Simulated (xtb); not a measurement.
xtb input (GFN2-xTB):

```bash
xtb mol.xyz --gfn 2 --sp --chrg -1 --uhf 1
```
mol.xyz:
```
2

Cu    -0.00000000    -0.00000000    -0.05354870
H      0.00000000     0.00000000     1.55291225
```

Output:

```
-----------------------------------------------------------
     |                   =====================                   |
     |                           x T B                           |
     |                   =====================                   |
     |                         S. Grimme                         |
     |          Mulliken Center for Theoretical Chemistry        |
     |                    University of Bonn                     |
      -----------------------------------------------------------

   xtb is free software: you can redistribute it and/or modify it under
   the terms of the GNU Lesser General Public License as published by
   the Free Software Foundation, either version 3 of the License, or
   (at your option) any later version.

   xtb is distributed in the hope that it will be useful,
   but WITHOUT ANY WARRANTY; without even the implied warranty of
   MERCHANTABILITY or FITNESS FOR A PARTICULAR PURPOSE.  See the
   GNU Lesser General Public License for more details.

   Cite this work as:
   * C. Bannwarth, E. Caldeweyher, S. Ehlert, A. Hansen, P. Pracht,
     J. Seibert, S. Spicher, S. Grimme, WIREs Comput. Mol. Sci., 2020, 11,
     e01493. DOI: 10.1002/wcms.1493

   for GFN2-xTB:
   * C. Bannwarth, S. Ehlert and S. Grimme., J. Chem. Theory Comput., 2019,
     15, 1652-1671. DOI: 10.1021/acs.jctc.8b01176
   for GFN1-xTB:
   * S. Grimme, C. Bannwarth, P. Shushkov, J. Chem. Theory Comput., 2017,
     13, 1989-2009. DOI: 10.1021/acs.jctc.7b00118
   for GFN0-xTB:
   * P. Pracht, E. Caldeweyher, S. Ehlert, S. Grimme, ChemRxiv, 2019, preprint.
     DOI: 10.26434/chemrxiv.8326202.v1
   for GFN-FF:
   * S. Spicher and S. Grimme, Angew. Chem. Int. Ed., 2020, 59, 15665-15673.
     DOI: 10.1002/anie.202004239

   for ALPB and GBSA implicit solvation:
   * S. Ehlert, M. Stahn, S. Spicher, S. Grimme, J. Chem. Theory Comput.,
     2021, 17, 4250-4261. DOI: 10.1021/acs.jctc.1c00471

   for ddCOSMO and CPCM-X implicit solvation:
   * M. Stahn, S. Ehlert, S. Grimme, J. Phys. Chem. A,
     2023, XX, XXXX-XXXX. DOI: 10.1021/acs.jpca.3c04382

   for DFT-D4:
   * E. Caldeweyher, C. Bannwarth and S. Grimme, J. Chem. Phys., 2017,
     147, 034112. DOI: 10.1063/1.4993215
   * E. Caldeweyher, S. Ehlert, A. Hansen, H. Neugebauer, S. Spicher,
     C. Bannwarth and S. Grimme, J. Chem. Phys., 2019, 150, 154122.
     DOI: 10.1063/1.5090222
   * E. Caldeweyher, J.-M. Mewes, S. Ehlert and S. Grimme, Phys. Chem. Chem. Phys.
     2020, 22, 8499-8512. DOI: 10.1039/D0CP00502A

   for sTDA-xTB:
   * S. Grimme and C. Bannwarth, J. Chem. Phys., 2016, 145, 054103.
     DOI: 10.1063/1.4959605

   in the mass-spec context:
   * V. Asgeirsson, C. Bauer and S. Grimme, Chem. Sci., 2017, 8, 4879.
     DOI: 10.1039/c7sc00601b
   * J. Koopman and S. Grimme, ACS Omega 2019, 4, 12, 15120-15133.
     DOI: 10.1021/acsomega.9b02011

   for metadynamics refer to:
   * S. Grimme, J. Chem. Theory Comput., 2019, 155, 2847-2862
     DOI: 10.1021/acs.jctc.9b00143

   for SPH calculations refer to:
   * S. Spicher and S. Grimme, J. Chem. Theory Comput., 2021, 17, 1701-1714
     DOI: 10.1021/acs.jctc.0c01306

   for ONIOM refer to:
   * C. Plett, A. Katbashev, S. Ehlert, S. Grimme, M. Bursch,
     Phys. Chem. Chem. Phys., 2023, 25, 17860-17868. DOI: 10.1039/D3CP02178E

   for DIPRO refer to:
   * J. Kohn, N. Gildemeister, S. Grimme, D. Fazzi, A. Hansen,
     J. Chem. Phys., 2023, just accepted.

   for PTB refer to:
   * S. Grimme, M. Mueller, A. Hansen, J. Chem. Phys., 2023, 158, 124111.
     DOI: 10.1063/5.0137838

   with help from (in alphabetical order)
   P. Atkinson, C. Bannwarth, F. Bohle, G. Brandenburg, E. Caldeweyher
   M. Checinski, S. Dohm, S. Ehlert, S. Ehrlich, I. Gerasimov, C. Hölzer
   A. Katbashev, J. Kohn, J. Koopman, C. Lavigne, S. Lehtola, F. März, M. Müller,
   F. Musil, H. Neugebauer, J. Pisarek, C. Plett, P. Pracht, F. Pultar,
   J. Seibert, P. Shushkov, S. Spicher, M. Stahn, M. Steiner, T. Strunk,
   J. Stückrath, T. Rose, and J. Unsleber

   ID    Z sym.   atoms
    1   29 Cu     1
    2    1 H      2

           -------------------------------------------------
          |                Calculation Setup                |
           -------------------------------------------------

           -------------------------------------------------
          |                 G F N 2 - x T B                 |
           -------------------------------------------------

        Reference                      10.1021/acs.jctc.8b01176
      * Hamiltonian:
        H0-scaling (s, p, d)           1.850000    2.230000    2.230000
        zeta-weighting                 0.500000
      * Dispersion:
        s8                             2.700000
        a1                             0.520000
        a2                             5.000000
        s9                             5.000000
      * Repulsion:
        kExp                           1.500000    1.000000
        rExp                           1.000000
      * Coulomb:
        alpha                          2.000000
        third order                    shell-resolved
        anisotropic                    true
        a3                             3.000000
        a5                             4.000000
        cn-shift                       1.200000
        cn-exp                         4.000000
        max-rad                        5.000000

          ...................................................
          :                      SETUP                      :
          :.................................................:
          :  # basis functions                  11          :
          :  # atomic orbitals                  10          :
          :  # shells                            4          :
          :  # electrons                        13          :
          :  max. iterations                   250          :
          :  Hamiltonian                  GFN2-xTB          :
          :  restarted?                      false          :
          :  GBSA solvation                  false          :
          :  PC potential                    false          :
          :  electronic temp.          300.0000000     K    :
          :  accuracy                    1.0000000          :
          :  -> integral cutoff          0.2500000E+02      :
          :  -> integral neglect         0.1000000E-07      :
          :  -> SCF convergence          0.1000000E-05 Eh   :
          :  -> wf. convergence          0.1000000E-03 e    :
          :  Broyden damping             0.4000000          :
          :  net charge                         -1          :
          :  unpaired electrons                  1          :
          ...................................................

 iter      E             dE          RMSdq      gap      omega  full diag
   1     -4.4490406 -0.444904E+01  0.149E+01    2.63       0.0  T
   2     -4.4609413 -0.119007E-01  0.125E+01    3.10       1.0  T
   3     -4.4817334 -0.207921E-01  0.716E+00    4.25       1.0  T
   4     -4.5099083 -0.281749E-01  0.466E+00    4.33       1.0  T
   5     -4.5123344 -0.242613E-02  0.302E+00    4.18       1.0  T
   6     -4.5073563  0.497815E-02  0.977E+00    4.27       1.0  T
   7     -4.5067040  0.652299E-03  0.122E+01    3.01       1.0  T
   8     -4.5128269 -0.612294E-02  0.243E+00    3.78       1.0  T
   9     -4.5129724 -0.145501E-03  0.126E+00    3.72       1.0  T
  10     -4.5128351  0.137280E-03  0.200E+00    3.75       1.0  T
  11     -4.5130829 -0.247811E-03  0.725E-01    3.67       1.0  T
  12     -4.5131131 -0.301930E-04  0.116E-01    3.63       1.0  T
  13     -4.5131137 -0.616778E-06  0.419E-02    3.62       1.7  T
  14     -4.5131138 -0.559321E-07  0.208E-02    3.62       3.4  T
  15     -4.5131138 -0.161749E-07  0.296E-03    3.62      23.9  T
  16     -4.5131138 -0.371914E-09  0.268E-04    3.62     263.4  T
  17     -4.5131138 -0.956835E-11  0.144E-04    3.62     490.0  T

   *** convergence criteria satisfied after 17 iterations ***

         #    Occupation            Energy/Eh            Energy/eV
      -------------------------------------------------------------
         1        2.0000           -0.3562872              -9.6951
         2        2.0000           -0.2546427              -6.9292
         3        2.0000           -0.1787544              -4.8642
         4        2.0000           -0.1787544              -4.8642
         5        2.0000           -0.1401998              -3.8150
         6        1.5000           -0.1192875              -3.2460
         7        1.5000           -0.1192875              -3.2460 (HOMO)
         8                          0.0138144               0.3759 (LUMO)
         9                          0.0138144               0.3759
        10                          0.5431851              14.7808
      -------------------------------------------------------------
                  HL-Gap            0.1331019 Eh            3.6219 eV
             Fermi-level           -0.0860121 Eh           -2.3405 eV

 SCC (total)                   0 d,  0 h,  0 min,  0.004 sec
 SCC setup                      ...        0 min,  0.000 sec (  3.276%)
 Dispersion                     ...        0 min,  0.000 sec (  0.797%)
 classical contributions        ...        0 min,  0.000 sec (  0.870%)
 integral evaluation            ...        0 min,  0.000 sec (  5.712%)
 iterations                     ...        0 min,  0.003 sec ( 81.162%)
 molecular gradient             ...        0 min,  0.000 sec (  5.789%)
 printout                       ...        0 min,  0.000 sec (  2.006%)

         :::::::::::::::::::::::::::::::::::::::::::::::::::::
         ::                     SUMMARY                     ::
         :::::::::::::::::::::::::::::::::::::::::::::::::::::
         :: total energy              -4.511727781206 Eh    ::
         :: gradient norm              0.007073396646 Eh/a0 ::
         :: HOMO-LUMO gap              3.621886742912 eV    ::
         ::.................................................::
         :: SCC energy                -4.513113821912 Eh    ::
         :: -> isotropic ES           -0.047125868099 Eh    ::
         :: -> anisotropic ES         -0.000637208502 Eh    ::
         :: -> anisotropic XC         -0.162985014827 Eh    ::
         :: -> dispersion             -0.000258423319 Eh    ::
         :: repulsion energy           0.001386040706 Eh    ::
         :: add. restraining           0.000000000000 Eh    ::
         :: total charge              -0.999999999724 e     ::
         :::::::::::::::::::::::::::::::::::::::::::::::::::::

           -------------------------------------------------
          |                Property Printout                |
           -------------------------------------------------

    * Orbital Energies and Occupations

         #    Occupation            Energy/Eh            Energy/eV
      -------------------------------------------------------------
         1        2.0000           -0.3562872              -9.6951
         2        2.0000           -0.2546427              -6.9292
         3        2.0000           -0.1787544              -4.8642
         4        2.0000           -0.1787544              -4.8642
         5        2.0000           -0.1401998              -3.8150
         6        1.5000           -0.1192875              -3.2460
         7        1.5000           -0.1192875              -3.2460 (HOMO)
         8                          0.0138144               0.3759 (LUMO)
         9                          0.0138144               0.3759
        10                          0.5431851              14.7808
      -------------------------------------------------------------
                  HL-Gap            0.1331019 Eh            3.6219 eV
             Fermi-level           -0.0860121 Eh           -2.3405 eV
Note: The following floating-point exceptions are signalling: IEEE_DENORMAL
normal termination of xtb

     #   Z          covCN         q      C6AA      α(0)
     1  29 Cu       0.788    -0.930   170.482    30.002
     2   1 H        0.788    -0.070     4.725     3.418

 Mol. C6AA /au·bohr⁶  :        229.327577
 Mol. C8AA /au·bohr⁸  :      15728.096946
 Mol. α(0) /au        :         33.420374

Wiberg/Mayer (AO) data.
largest (>0.10) Wiberg bond orders for each atom

 ---------------------------------------------------------------------------
     #   Z sym  total        # sym  WBO       # sym  WBO       # sym  WBO
 ---------------------------------------------------------------------------
     1  29 Cu   0.995 --     2 H    0.995
     2   1 H    0.995 --     1 Cu   0.995
 ---------------------------------------------------------------------------

Topologies differ in total number of bonds
Writing topology from bond orders to xtbtopo.mol

molecular dipole:
                 x           y           z       tot (Debye)
 q only:        0.000       0.000      -0.112
   full:        0.000      -0.000       1.958       4.978
molecular quadrupole (traceless):
                xx          xy          yy          xz          yz          zz
 q only:        0.307       0.000       0.307       0.000       0.000      -0.614
  q+dip:       -0.206       0.000      -0.206      -0.000       0.000       0.413
   full:        2.447      -0.000       2.447      -0.000       0.000      -4.895

           -------------------------------------------------
          | TOTAL ENERGY               -4.511727781206 Eh   |
          | GRADIENT NORM               0.007073396646 Eh/α |
          | HOMO-LUMO GAP               3.621886742912 eV   |
           -------------------------------------------------

------------------------------------------------------------------------
------------------------------------------------------------------------
 total:
 SCF:
```
